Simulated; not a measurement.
Input file:

```yaml
crystal:
  periodic: [false, false, false]
  atoms:
    - { symbol: Si, position_ang: [-0.228519, 0.02955, 0.295311] }
    - { symbol: H, position_ang: [0.776636, 0.163028, 1.542503] }
    - { symbol: "N", position_ang: [1.652565, -0.029953, 0.464891] }
    - { symbol: C, position_ang: [2.293995, -1.326851, 0.529434] }
    - { symbol: H, position_ang: [1.63816, -2.03615, 1.023835] }
    - { symbol: H, position_ang: [2.518678, -1.715774, -0.46162] }
    - { symbol: H, position_ang: [3.219782, -1.271724, 1.094603] }
    - { symbol: C, position_ang: [2.513347, 1.058941, 0.039648] }
    - { symbol: H, position_ang: [2.799717, 0.95562, -1.004675] }
    - { symbol: H, position_ang: [1.992268, 1.999843, 0.14954] }
    - { symbol: H, position_ang: [3.416704, 1.085074, 0.64261] }
    - { symbol: O, position_ang: [-0.352565, 1.315584, -0.753374] }
    - { symbol: H, position_ang: [-1.149348, 1.822774, -0.691304] }
    - { symbol: "N", position_ang: [-0.836956, -1.358127, -0.519068] }
    - { symbol: C, position_ang: [-1.382252, -2.503295, 0.17353] }
    - { symbol: H, position_ang: [-1.474403, -2.297058, 1.232756] }
    - { symbol: H, position_ang: [-2.371255, -2.753081, -0.206852] }
    - { symbol: H, position_ang: [-0.753222, -3.385759, 0.055609] }
    - { symbol: C, position_ang: [-0.728681, -1.542247, -1.951939] }
    - { symbol: H, position_ang: [-1.699829, -1.766518, -2.389924] }
    - { symbol: H, position_ang: [-0.351532, -0.642863, -2.418734] }
    - { symbol: H, position_ang: [-0.057886, -2.365409, -2.198678] }
basis:
  gaussian: { orbitals: "6-31G*" }
hamiltonian:
  xc: hf
md:
  timestep: 0.5
  n_steps: 200
  ensemble: nve
  temperature: 100.0
  initial_velocities: maxwell_boltzmann
  seed: 8900
```

Command:

```bash
$ dft run input.yaml --threads 4 --pin off --max-ram 5120MiB --backend cpu --events-out ev --progress --plain --runs-dir out
```

Hardware: 4 threads of Arm Neoverse V2 (shared host).

**Question.** Roughly how long does this run take, and how much memory?

**Answer.** 6.9 min, with a peak of 0.5 GiB, for 201 ionic steps.
